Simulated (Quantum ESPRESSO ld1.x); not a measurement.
The run below uses ld1.x (Quantum ESPRESSO 7.5).

```
 &input
    zed=84.0,
    iswitch=1,
    rel=2,
    dft='BLYP',
    config='[Ar] 3d5',
    rel_dist='average',
    verbosity='high',
    lsmall=.true.,
    prefix='ld1',
    max_out_wfc=37,
    file_charge='ld1.rho',
 /
```

Command: `OMP_NUM_THREADS=1 ld1.x < ld1.in > ld1.out`

Output (excerpt):

```
     Program LD1 v.7.5 starts

     --------------------------- All-electron run ----------------------------

     dirac relativistic calculation

     atomic number is 84.00
     dft =BLYP   lsd =0 sic =0 latt =0  beta=0.20 tr2=1.0E-14
     Exchange-correlation= BLYP
                           (   1   3   1   3   0   0   0)
     mesh =2131 r(mesh) = 100.40211 a.u. xmin = -8.00 dx = 0.00800
     1 Ry =  13.60569312 eV, c = 137.03599908

     n l j   nl                  e(Ry)          e(Ha)          e(eV)
     Spin orbit split results
     1 0 0.5 1S 1( 2.00)   -7161.411444386   -3580.705722193 -97435.9664398
     2 0 0.5 2S 1( 2.00)   -1543.240788476    -771.620394238 -20996.8605829
     2 1 0.5 2P 1( 2.00)   -1497.648501161    -748.824250580 -20376.5459129
     2 1 1.5 2P 1( 4.00)   -1315.134988653    -657.567494326 -17893.3230709
     3 0 0.5 3S 1( 2.00)    -578.390623486    -289.195311743  -7869.4053284
     3 1 0.5 3P 1( 2.00)    -559.694870563    -279.847435282  -7615.0366514
     3 1 1.5 3P 1( 4.00)    -514.230328820    -257.115164410  -6996.4600485
     3 2 1.5 3D 1( 2.00)    -486.838645137    -243.419322568  -6623.7772061
     3 2 2.5 3D 1( 3.00)    -476.809156673    -238.404578336  -6487.3190639
     Averaged results
     1 0     1S 1( 2.00)   -7161.411444386   -3580.705722193 -97435.9664398
     2 0     2S 1( 2.00)   -1543.240788476    -771.620394238 -20996.8605829
     2 1     2P 1( 6.00)   -1375.972826155    -687.986413078 -18721.0640182
     3 0     3S 1( 2.00)    -578.390623486    -289.195311743  -7869.4053284
     3 1     3P 1( 6.00)    -529.385176068    -264.692588034  -7202.6522494
     3 2     3D 1( 5.00)    -480.820952058    -240.410476029  -6541.9023208

     final scf error:  9.1E-15 reached in  23 iterations

     Etot =  -37154.196137 Ry,  -18577.098068 Ha, -505508.590870 eV

     Ekin =   44721.097896 Ry,   22360.548948 Ha,  608461.534099 eV
     Encl =  -86278.698340 Ry,  -43139.349170 Ha,-1173881.492663 eV
     Eh   =    4899.336687 Ry,    2449.668343 Ha,   66658.871463 eV
     Exc  =    -495.932380 Ry,    -247.966190 Ha,   -6747.503770 eV
```

Run on one thread of a shared host, so times are rough (Intel(R) Xeon(R) Processor @ 2.60GHz): 0.54 s of CPU time, 0.84 s wall, 23 iterations on 2131 mesh points.
